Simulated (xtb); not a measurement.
xtb input (GFN2-xTB):

```bash
xtb mol.xyz --gfn 2 --sp --chrg 0 --uhf 1
```
mol.xyz:
```
6

Si     0.00000000    -0.00000000    -0.00000000
H     -0.01759518    -0.02301502     1.61556330
H      0.01759518     0.02301502    -1.61556330
H      1.53014524     0.00631692     0.01675488
H     -0.77074903     1.32193119     0.01043772
H     -0.75939621    -1.32824811    -0.02719260
```

Output:

```
           -------------------------------------------------
          |                Calculation Setup                |
           -------------------------------------------------

           -------------------------------------------------
          |                 G F N 2 - x T B                 |
           -------------------------------------------------

        Reference                      10.1021/acs.jctc.8b01176
      * Hamiltonian:
        H0-scaling (s, p, d)           1.850000    2.230000    2.230000
        zeta-weighting                 0.500000
      * Dispersion:
        s8                             2.700000
        a1                             0.520000
        a2                             5.000000
        s9                             5.000000
      * Repulsion:
        kExp                           1.500000    1.000000
        rExp                           1.000000
      * Coulomb:
        alpha                          2.000000
        third order                    shell-resolved
        anisotropic                    true
        a3                             3.000000
        a5                             4.000000
        cn-shift                       1.200000
        cn-exp                         4.000000
        max-rad                        5.000000

          ...................................................
          :                      SETUP                      :
          :.................................................:
          :  # basis functions                  15          :
          :  # atomic orbitals                  14          :
          :  # shells                            8          :
          :  # electrons                         9          :
          :  max. iterations                   250          :
          :  Hamiltonian                  GFN2-xTB          :
          :  restarted?                      false          :
          :  GBSA solvation                  false          :
          :  PC potential                    false          :
          :  electronic temp.          300.0000000     K    :
          :  accuracy                    1.0000000          :
          :  -> integral cutoff          0.2500000E+02      :
          :  -> integral neglect         0.1000000E-07      :
          :  -> SCF convergence          0.1000000E-05 Eh   :
          :  -> wf. convergence          0.1000000E-03 e    :
          :  Broyden damping             0.4000000          :
          :  net charge                          0          :
          :  unpaired electrons                  1          :
          ...................................................

 iter      E             dE          RMSdq      gap      omega  full diag
   1     -4.1048908 -0.410489E+01  0.621E+00    6.71       0.0  T
   2     -4.1953585 -0.904677E-01  0.343E+00    5.40       1.0  T
   3     -4.1957239 -0.365350E-03  0.202E+00    5.56       1.0  T
   4     -4.1956187  0.105176E-03  0.566E-01    5.55       1.0  T
   5     -4.1954736  0.145102E-03  0.324E-01    5.72       1.0  T
   6     -4.1958859 -0.412329E-03  0.153E-01    5.67       1.0  T
   7     -4.1959363 -0.504226E-04  0.474E-02    5.65       1.0  T
   8     -4.1959412 -0.488600E-05  0.340E-03    5.64      12.0  T
   9     -4.1959412 -0.151677E-07  0.213E-03    5.64      19.2  T
  10     -4.1959412 -0.937530E-08  0.510E-04    5.64      80.0  T
  11     -4.1959412 -0.594075E-09  0.540E-06    5.64    7566.6  T

   *** convergence criteria satisfied after 11 iterations ***

         #    Occupation            Energy/Eh            Energy/eV
      -------------------------------------------------------------
         1        2.0000           -0.6918398             -18.8259
         2        2.0000           -0.4268257             -11.6145
         3        2.0000           -0.4172388             -11.3536
         4        2.0000           -0.4172388             -11.3536
         5        1.0000           -0.3632875              -9.8856 (HOMO)
         6                         -0.1560977              -4.2476 (LUMO)
         7                         -0.1560977              -4.2476
         8                         -0.0803379              -2.1861
         9                         -0.0803379              -2.1861
        10                          0.0457944               1.2461
       ...                                ...                  ...
        14                          0.9620986              26.1800
      -------------------------------------------------------------
                  HL-Gap            0.2071897 Eh            5.6379 eV
             Fermi-level           -0.3248195 Eh           -8.8388 eV

 SCC (total)                   0 d,  0 h,  0 min,  0.002 sec
 SCC setup                      ...        0 min,  0.000 sec (  3.841%)
 Dispersion                     ...        0 min,  0.000 sec (  1.923%)
 classical contributions        ...        0 min,  0.000 sec (  0.856%)
 integral evaluation            ...        0 min,  0.000 sec ( 13.647%)
 iterations                     ...        0 min,  0.001 sec ( 58.452%)
 molecular gradient             ...        0 min,  0.000 sec ( 16.976%)
 printout                       ...        0 min,  0.000 sec (  3.926%)

         :::::::::::::::::::::::::::::::::::::::::::::::::::::
         ::                     SUMMARY                     ::
         :::::::::::::::::::::::::::::::::::::::::::::::::::::
         :: total energy              -4.174882268524 Eh    ::
         :: gradient norm              0.027802199707 Eh/a0 ::
         :: HOMO-LUMO gap              5.637920048614 eV    ::
         ::.................................................::
         :: SCC energy                -4.195941129321 Eh    ::
         :: -> isotropic ES            0.006912508656 Eh    ::
         :: -> anisotropic ES          0.004838359148 Eh    ::
         :: -> anisotropic XC          0.004544713121 Eh    ::
         :: -> dispersion             -0.001843553365 Eh    ::
         :: repulsion energy           0.021058860797 Eh    ::
         :: add. restraining           0.000000000000 Eh    ::
         :: total charge               0.000000000000 e     ::
         :::::::::::::::::::::::::::::::::::::::::::::::::::::

           -------------------------------------------------
          |                Property Printout                |
           -------------------------------------------------

    * Orbital Energies and Occupations

         #    Occupation            Energy/Eh            Energy/eV
      -------------------------------------------------------------
         1        2.0000           -0.6918398             -18.8259
         2        2.0000           -0.4268257             -11.6145
         3        2.0000           -0.4172388             -11.3536
         4        2.0000           -0.4172388             -11.3536
         5        1.0000           -0.3632875              -9.8856 (HOMO)
         6                         -0.1560977              -4.2476 (LUMO)
         7                         -0.1560977              -4.2476
         8                         -0.0803379              -2.1861
         9                         -0.0803379              -2.1861
        10                          0.0457944               1.2461
        11                          0.3333914               9.0720
        12                          0.4822687              13.1232
        13                          0.4822687              13.1232
        14                          0.9620986              26.1800
      -------------------------------------------------------------
                  HL-Gap            0.2071897 Eh            5.6379 eV
             Fermi-level           -0.3248195 Eh           -8.8388 eV
Note: The following floating-point exceptions are signalling: IEEE_DENORMAL
normal termination of xtb

     #   Z          covCN         q      C6AA      α(0)
     1  14 Si       4.317     0.374    99.803    19.102
     2   1 H        0.821    -0.028     3.648     2.997
     3   1 H        0.821    -0.028     3.648     2.997
     4   1 H        0.892    -0.106     5.787     3.765
     5   1 H        0.892    -0.106     5.787     3.765
     6   1 H        0.892    -0.106     5.787     3.765

 Mol. C6AA /au·bohr⁶  :        437.724095
 Mol. C8AA /au·bohr⁸  :      14965.835301
 Mol. α(0) /au        :         36.390210

Wiberg/Mayer (AO) data.
largest (>0.10) Wiberg bond orders for each atom

 ---------------------------------------------------------------------------
     #   Z sym  total        # sym  WBO       # sym  WBO       # sym  WBO
 ---------------------------------------------------------------------------
     1  14 Si   3.925 --     6 H    0.826     5 H    0.826     4 H    0.826
                             3 H    0.724     2 H    0.724
     2   1 H    0.937 --     1 Si   0.724     3 H    0.150
     3   1 H    0.937 --     1 Si   0.724     2 H    0.150
     4   1 H    0.982 --     1 Si   0.826
     5   1 H    0.982 --     1 Si   0.826
     6   1 H    0.982 --     1 Si   0.826
 ---------------------------------------------------------------------------

Topologies differ in total number of bonds
Writing topology from bond orders to xtbtopo.mol

molecular dipole:
                 x           y           z       tot (Debye)
 q only:       -0.000      -0.000      -0.000
   full:        0.000       0.000       0.000       0.000
molecular quadrupole (traceless):
                xx          xy          yy          xz          yz          zz
 q only:       -0.400       0.000      -0.400      -0.013      -0.017       0.800
  q+dip:       -0.623       0.000      -0.623      -0.020      -0.027       1.246
   full:       -0.131       0.000      -0.131      -0.004      -0.006       0.262

           -------------------------------------------------
          | TOTAL ENERGY               -4.174882268524 Eh   |
          | GRADIENT NORM               0.027802199707 Eh/α |
          | HOMO-LUMO GAP               5.637920048614 eV   |
           -------------------------------------------------

------------------------------------------------------------------------
------------------------------------------------------------------------
 total:
 SCF:
```
